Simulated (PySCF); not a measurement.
SMILES C/C(=C/Cl)O/C=C/C#N, C$_{6}$H$_{6}$ClNO

Molfile (atoms numbered from 1):
```
C6H6ClNO
     RDKit          3D

 15 14  0  0  0  0  0  0  0  0999 V2000
   -2.3761   -0.7081   -0.1407 C   0  0  0  0  0  0  0  0  0  0  0  0
   -1.1755    0.1841   -0.0607 C   0  0  0  0  0  0  0  0  0  0  0  0
   -1.2016    1.4575   -0.4485 C   0  0  0  0  0  0  0  0  0  0  0  0
    0.1105    2.5769   -0.2982 Cl  0  0  0  0  0  0  0  0  0  0  0  0
   -0.1011   -0.4509    0.5043 O   0  0  0  0  0  0  0  0  0  0  0  0
    1.1432   -0.2089    0.0457 C   0  0  0  0  0  0  0  0  0  0  0  0
    2.2213   -0.5473    0.7624 C   0  0  0  0  0  0  0  0  0  0  0  0
    3.5198   -0.3736    0.2639 C   0  0  0  0  0  0  0  0  0  0  0  0
    4.5900   -0.2348   -0.1266 N   0  0  0  0  0  0  0  0  0  0  0  0
   -2.5636   -1.1456    0.8378 H   0  0  0  0  0  0  0  0  0  0  0  0
   -2.1848   -1.5226   -0.8381 H   0  0  0  0  0  0  0  0  0  0  0  0
   -3.2506   -0.1556   -0.4648 H   0  0  0  0  0  0  0  0  0  0  0  0
   -2.0946    1.8922   -0.8628 H   0  0  0  0  0  0  0  0  0  0  0  0
    1.2314    0.2128   -0.9486 H   0  0  0  0  0  0  0  0  0  0  0  0
    2.1276   -0.9681    1.7529 H   0  0  0  0  0  0  0  0  0  0  0  0
  1  2  1  0
  2  3  2  0
  3  4  1  0
  2  5  1  0
  5  6  1  0
  6  7  2  0
  7  8  1  0
  8  9  3  0
  1 10  1  0
  1 11  1  0
  1 12  1  0
  3 13  1  0
  6 14  1  0
  7 15  1  0
M  END
```

Theory: GIAO KT3/pcSseg-1 magnetisability, rotational g tensor and spin-rotation constants, non-relativistic, gas phase (PySCF 2.14.0). Geometry: GFN2-xTB.

Problem. How diamagnetic is it, and how anisotropic?

Solution. Isotropic -1306 × 10⁻³⁰ J/T², or -78.7 × 10⁻⁶ cm³/mol; principal values -1408, -1345, -1166 × 10⁻³⁰ J/T², anisotropy 218 × 10⁻³⁰ J/T² (root of half the summed squared differences of the principal values). The susceptibility is in cgs units.

Problem. Split it along the inertial axes a, b, c into diamagnetic and paramagnetic parts about the centre of mass, with the quadrupole moment.

Solution. 
```csv
axis,χ (10⁻⁶ cm³/mol),diamagnetic (10⁻⁶ cm³/mol),paramagnetic (10⁻⁶ cm³/mol),summed x² of all electrons (Å²),quadrupole Θ (D Å)
a,-78.8,-658.9,580.1,346.2,-12.89
b,-80.4,-1560.5,1480.1,133.7,+6.80
c,-76.8,-2035.7,1958.9,21.7,+6.09
```
Anisotropies 2χaa − χbb − χcc = -0.4 and 2χbb − χaa − χcc = -5.3 × 10⁻⁶ cm³/mol. Θ is traceless in Buckingham's convention.

Problem. And the rotational g tensor?

Solution. 
```
axis  rotational constant (GHz)        g  nuclear part  electronic part
   a                     2.0739  -0.0235        0.5417          -0.5652
   b                     0.7903  -0.0127        0.5369          -0.5495
   c                     0.5910  -0.0104        0.5335          -0.5439
```
Asymmetric top; isotopes 12C, 35Cl, 1H, 14N, 16O; no vibrational averaging.

Cost: the PySCF run behind this (15 atoms in its input) took 44 s on one thread of Arm Neoverse V1, with a peak memory of 0.73 GiB. The host was shared with other jobs.
